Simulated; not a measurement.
Consider the ligand exchange at the Al–S bond: `C[S][Al]([Cl])[Cl]` + NH₃ → `[NH2][Al]([Cl])[Cl]` + CH₃SH.

Program: an electronic-structure code. Geometries: PBE0-D4/def2-TZVP. ΔE: electronic, gas phase. CBS: MP2 limit from def2 TZ/QZ plus the TZ coupled-cluster correction, frozen cores. This one scheme is used for every species. Functionals use def2-TZVPP. B3LYP here is the variant with VWN-RPA as its local correlation; programs differ in this. HSE06 is defined as in plane-wave codes. Each species was taken in one conformer, which may not be the lowest.

```tsv
level	ΔE (kJ/mol)	difference from CCSD(T)/CBS
LDA (SPW92)	14.3	0.5
PBE-D4	20.5	6.7
revPBE-D4	21.1	7.3
BLYP-D4	12.8	-1.0
r2SCAN-D4	14.0	0.2
B97M-V	14.2	0.4
PBE0-D4	18.4	4.6
r2SCANh-D4	13.8	0.0
r2SCAN0-D4	13.4	-0.4
HSE06-D4	18.8	5.0
BHLYP-D4	9.9	-3.9
CAM-B3LYP-D4	4.7	-9.1
ωB97X-V	9.5	-4.3
ωB97M-V	10.4	-3.4
B2PLYP	7.4	-6.4
PBE-QIDH	14.0	0.2
PBE	16.5	2.7
BLYP	5.5	-8.3
PBE0	14.7	0.9
B3LYP	4.9	-8.9
r2SCANh	12.5	-1.3
r2SCAN0	11.9	-1.9
HSE06	15.1	1.3
BHLYP	2.8	-11.0
CAM-B3LYP	0.5	-13.3
LC-ωPBE	6.2	-7.6
RPA@PBE/def2-TZVPP	7.9	-5.9
HF/def2-SVP	1.0	-12.8
MP2/def2-SVP	9.5	-4.3
CCSD/def2-SVP	6.1	-7.7
CCSD(T)/def2-SVP	8.8	-5.0
HF/def2-TZVPP	-0.8	-14.6
MP2/def2-TZVPP	13.0	-0.8
SCS-MP2/def2-TZVPP	8.1	-5.7
CCSD/def2-TZVPP	6.5	-7.3
HF/def2-QZVPP	-1.9	-15.7
MP2/def2-QZVPP	14.7	0.9
SCS-MP2/def2-QZVPP	9.8	-4.0
HF/CBS(def2)	-2.1	-15.9
CCSD/CBS(def2)	10.2	-3.6
CCSD(T)/CBS	13.8	0
```

**Question.** What do rigid-rotor, harmonic-oscillator terms from PBE0-D4/def2-TZVP frequencies (298.15 K, 1 bar) make of the CCSD(T)/CBS value? (An estimate is asked.)

**Answer.** The program gave: ΔZPE = -5.0 kJ/mol, ΔH = +5.6 kJ/mol, ΔS = -10 J/(mol·K), ΔG = +8.4 kJ/mol. Modes under 50 cm⁻¹ make the entropy rough.

Largest T1 diagnostic among the species: 0.009.

In def2-TZVPP, CCSD(T) changes the Hartree–Fock value by +11.0 kJ/mol (the triples alone add +3.7 kJ/mol) and MP2 changes it by +13.8 kJ/mol. The D4 term adds +6.5 kJ/mol with B3LYP and +3.7 kJ/mol with PBE0; it sums over pairs of atoms, weighted by their polarisabilities, and B3LYP, whose exchange is more repulsive, gets the larger term.

CCSD(T)/CBS has its own doubt, a few kJ/mol and more with outer-core shells, so smaller differences from it don't rank the levels.

Wall times of runs on species here (4 to 8 atoms): LC-wPBE/def2-TZVPP single point (3 runs), 0.4 to 12 s each; PBE0-D4/def2-TZVPP single point (4 runs), 0.35 to 17 s each; B3LYP-D4/def2-TZVPP single point (4 runs), 0.5 to 25 s each; r2SCAN-D4/def2-TZVPP single point (4 runs), 0.65 to 17 s each; CCSD(T)/def2-TZVPP single point (4 runs), 1.4 s to 3.5 min each; PBE0-D4/def2-TZVP vibrational analysis (4 runs), 7.5 s to 4.3 min each. They ran on 2 to 4 threads of various AMD EPYC and Intel Xeon processors (where recorded). Some hosts were shared, and the program was a development build.
